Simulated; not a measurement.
Consider the substitution at a C–C bond: `C[CH](C)[AlH][OH]` + `[NH]=[Nb]([F])([F])[F]` → `C[N]=[Nb]([F])([F])[F]` + `C[CH2][AlH][OH]`.

Isolated molecules relaxed with PBE0-D4/def2-TZVP; ΔE leaves out vibrations. CBS: MP2 limit from def2 TZ/QZ plus the TZ coupled-cluster correction, frozen cores. DFT in def2-TZVPP. Elements past krypton have def2 core potentials. For Nb outer-core shells are correlated without core-valence functions, which leaves a few kJ/mol of doubt a bond. Each species was taken in one conformer, which may not be the lowest.

`C[CH](C)[AlH][OH]`:

Cartesian coordinates in Å:
```
C 0.478 -0.248 -1.622
C 0.431 -0.306 -0.094
C 1.092 0.918 0.536
Al -1.379 -0.646 0.579
O -1.802 0.046 2.074
H -0.058 0.626 -2.006
H 0.031 -1.131 -2.087
H 1.509 -0.172 -1.986
H 1.008 -1.193 0.216
H 0.578 1.841 0.249
H 1.084 0.875 1.628
H 2.135 1.018 0.211
H -2.453 -1.542 -0.181
H -2.655 -0.086 2.484
```

`[NH]=[Nb]([F])([F])[F]`:

```xyz
6

N     0.351    0.718    0.985
Nb   -0.128   -0.261   -0.358
F     0.825   -1.861   -0.262
F    -1.963   -0.560   -0.215
F     0.283    0.676   -1.917
H     0.632    1.289    1.768
```

`C[N]=[Nb]([F])([F])[F]`:

```xyz
9

C     0.509   -1.477    0.394
N     0.061   -0.175    0.047
Nb   -0.486    1.411   -0.377
F    -1.850    1.196   -1.641
F     0.986    2.324   -1.086
F    -1.111    2.208    1.197
H     1.572   -1.593    0.160
H    -0.050   -2.237   -0.160
H     0.370   -1.658    1.464
```

`C[CH2][AlH][OH]`:

Z-matrix (Å, degrees):
```
C
C 1 1.529
H 1 1.094 2 111.7
H 1 1.094 2 112.3 3 120.1
H 1 1.094 2 111.7 3 -119.7
Al 2 1.957 1 116.3 3 59.8
H 2 1.098 1 110.2 3 -62.9
H 2 1.098 1 110.2 3 -177.4
O 6 1.701 2 121.1 1 -0.4
H 6 1.582 2 123.9 1 179.6
H 9 0.956 6 123.1 2 -0.0
```

```
                 species  BLYP-D4 energy (Eh)
     `C[CH](C)[AlH][OH]`           -437.46289
`[NH]=[Nb]([F])([F])[F]`           -412.24354
`C[N]=[Nb]([F])([F])[F]`           -451.55152
       `C[CH2][AlH][OH]`           -398.15800
```

(1) Work out ΔE.

Largest T1 diagnostic among the species: 0.021, so the coupled-cluster value is less sure than usual.

Results:

(1) ΔE = (-451.55152) + (-398.15800) − (-437.46289) − (-412.24354) = -0.00309 Eh = -8.1 kJ/mol. CCSD(T)/CBS gives -2.1 kJ/mol.

Leaving LDA and LC-ωPBE aside and taking each functional with its dispersion term where it has one, the values, not all of them listed here, spread over 11.0 kJ/mol, from B2PLYP to ωB97M-V. LDA lies +4.4 kJ/mol from PBE without D4. From BLYP to BHLYP (50 % exact exchange), in def2-TZVPP and without D4, ΔE moves by +5.6 kJ/mol.

Wall-clock times of runs on species here (6 to 14 atoms): BLYP-D4/def2-TZVPP single point (4 runs), 1.6 to 6.5 s each on 2 to 4 threads; PBE0-D4/def2-TZVPP single point (4 runs), 2.2 to 7.5 s each on 2 to 4 threads; B97M-V/def2-TZVPP single point (4 runs), 5.5 to 17 s each on 2 to 4 threads; wB97M-V/def2-TZVPP single point (4 runs), 7.5 to 24 s each on 2 to 4 threads; CCSD(T)/def2-TZVPP single point (4 runs), 9.5 s to 10 min each on 2 to 4 threads, plus one NVIDIA H100 GPU for one of the runs; PBE0-D4/def2-TZVP vibrational analysis (3 runs), 1.8 to 5.6 min each on 2 to 4 threads. They ran on AMD EPYC 7B13 or Intel Xeon at 2.5 GHz (where recorded). Some hosts and some GPUs were shared, so the times are rough. The program was a development build.
